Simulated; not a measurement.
Cu(NH3)(vinyl) (C2H6CuN). Total charge 0; triplet. Geometry PBE-D4/def2-SVP; atoms count from 1.

| atom | x (Å) | y (Å) | z (Å) |
| --- | --- | --- | --- |
| Cu1 | -0.325 | -0.348 | 0.278 |
| N2 | 0.329 | -1.097 | 1.996 |
| H3 | -0.298 | -1.835 | 2.352 |
| H4 | 0.395 | -0.383 | 2.739 |
| H5 | 1.266 | -1.522 | 1.910 |
| C6 | -0.836 | 0.408 | -1.335 |
| C7 | 0.139 | 1.288 | -1.906 |
| H8 | -1.815 | 0.196 | -1.821 |
| H9 | 0.188 | 2.367 | -1.650 |
| H10 | 0.956 | 0.925 | -2.563 |

At PBE0-D4/def2-TZVP a singlet of charge 0 lies 2.35 eV below the triplet, each at its own geometry.

Problem. Estimate the Mulliken populations from the PBE0/def2-TZVP orbitals of the program.

Solution. 
| atom | charge (e) | spin (α − β) | d electrons |
| --- | --- | --- | --- |
| Cu1 | -0.01 | 0.09 | 9.75 |
| N2 | -0.56 | -0.02 | – |
| H3 | 0.29 | 0.00 | – |
| H4 | 0.29 | 0.01 | – |
| H5 | 0.29 | 0.01 | – |
| C6 | -0.25 | 1.03 | – |
| C7 | -0.39 | 0.83 | – |
| H8 | 0.12 | 0.03 | – |
| H9 | 0.12 | 0.01 | – |
| H10 | 0.12 | 0.01 | – |
Mulliken values depend strongly on the basis.

Problem. Where does the spin sit?

Solution. Summed by element: Cu 0.09, N -0.02, H 0.06, C 1.86, of 2 unpaired in all. Largest on single atoms: C6 1.03, C7 0.83, Cu1 0.09.

Problem. And the Mayer bond orders between heavy atoms (over 0.3)?

Solution. Cu1–N2 0.40 (1.98 Å); Cu1–C6 0.85 (1.85 Å); C6–C7 1.21 (1.43 Å).
